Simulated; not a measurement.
Counterpoise correction, worked out

The pair of K⁺ (SMILES [K+], atom 1) and CO₂ (SMILES O=C=O, atoms 2–4), both closed shells, in one local arrangement (a lower one may exist), relaxed at PBE0-D4/def2-TZVP:

| atom | x (Å) | y (Å) | z (Å) |
| --- | --- | --- | --- |
| K1 | -0.0849 | -0.1048 | -2.8877 |
| O2 | -0.0058 | -0.0072 | -0.1966 |
| C3 | 0.0285 | 0.0352 | 0.9706 |
| O4 | 0.0621 | 0.0767 | 2.1137 |

Basis: def2-TZVPPD; cores frozen in the correlated methods. The outer core shell of Li, Na, Mg and K is correlated. The def2 sets are not built for correlating such inner shells, so the correlated values are less sure here.

CCSD(T) total energies in eV:

| system | geometry | basis functions | energy |
| --- | --- | --- | --- |
| pair | pair | all | -21429.56253 |
| K⁺ | as in the pair | all (partner as ghosts) | -16304.28440 |
| CO₂ | as in the pair | all (partner as ghosts) | -5124.90650 |
| K⁺ | as in the pair | its own | -16304.24723 |
| CO₂ | as in the pair | its own | -5124.90082 |
| K⁺ | free (PBE0-D4 minimum) | its own | -16304.24723 |
| CO₂ | free (PBE0-D4 minimum) | its own | -5124.91565 |

Task: Work out the interaction energy with and without the counterpoise correction, the superposition error, and the binding energy from the relaxed fragments.

Result: Without correction: -21429.56253 − (-16304.24723) − (-5124.90082) = -0.41448 eV.
With correction (each fragment in the whole basis): -21429.56253 − (-16304.28440) − (-5124.90650) = -0.37163 eV = -8.57 kcal/mol.
The superposition error is the difference, 0.04285 eV, 10 % of the uncorrected value: each fragment borrows its partner's functions.
Deformation from the free shapes: 0.00000 eV for K⁺ and 0.01483 eV for CO₂.
Binding energy from relaxed fragments: -0.37163 + 0.00000 + 0.01483 = -0.35680 eV = -8.23 kcal/mol (electronic, without zero-point energy; negative means bound). For comparison, the corrected interaction energy by CCSD(T) at an estimated basis limit (MP2 extrapolated from triple and quadruple zeta, plus CCSD(T) − MP2 in triple zeta) is -0.394 eV; triple zeta with the correction binds less.

The T1 diagnostic stays at or below 0.019.

For scale, one of the runs: CCSD(T)/def2-TZVPPD, 153 basis functions, launched by `dft run in.yaml --threads 2 --pin off --events-out ev --progress --plain --max-ram 5222MiB`. Hardware: 2 CPU threads of an Arm Neoverse V1, shared host. Wall time 24 s; peak host memory 1.1 GiB.
